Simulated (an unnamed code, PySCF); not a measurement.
Ga(Me)3(PH3) (C3H12GaP), SMILES P.[Ga]([CH3])([CH3])[CH3] (of its parts, which are bonded in the computed structure), neutral, multiplicity 1.

Geometry optimised at B3LYP-D3(BJ)/def2-SVP. The isomer is the one that the SMILES or the coordinates give; other isomers of the formula were not compared.

Vertical ionisation energy (IE) and electron affinity (EA) in eV. Rows of orbital energies are one-electron estimates. Where ΔSCF, EOM or ADC give a negative EA the extra electron is unbound and the value depends on the basis.

```
level                                                                  IE     EA
-------------------------------------------------------------------  ----  -----
−ε(HOMO), −ε(LUMO), HF/def2-TZVP (PySCF)                             9.86  -2.97
−ε(HOMO), −ε(LUMO), PBE/def2-TZVP (PySCF)                            5.80   0.86
ΔSCF, PBE0/def2-SVPD (unnamed code), final states of multiplicity 2 and 2  8.84  -0.93
ΔSCF, PBE/def2-SVPD (unnamed code), final states of multiplicity 2 and 2   8.58  -0.74
```

Task: What vertical singlet–triplet gap does ΔSCF give with PBE0/def2-SVPD (unnamed code) and with PBE/def2-SVPD (unnamed code)? (An estimate is asked for; the answer gives what the named calculation found.)

Result: 6.00 and 5.57 eV (triplet above singlet where positive).
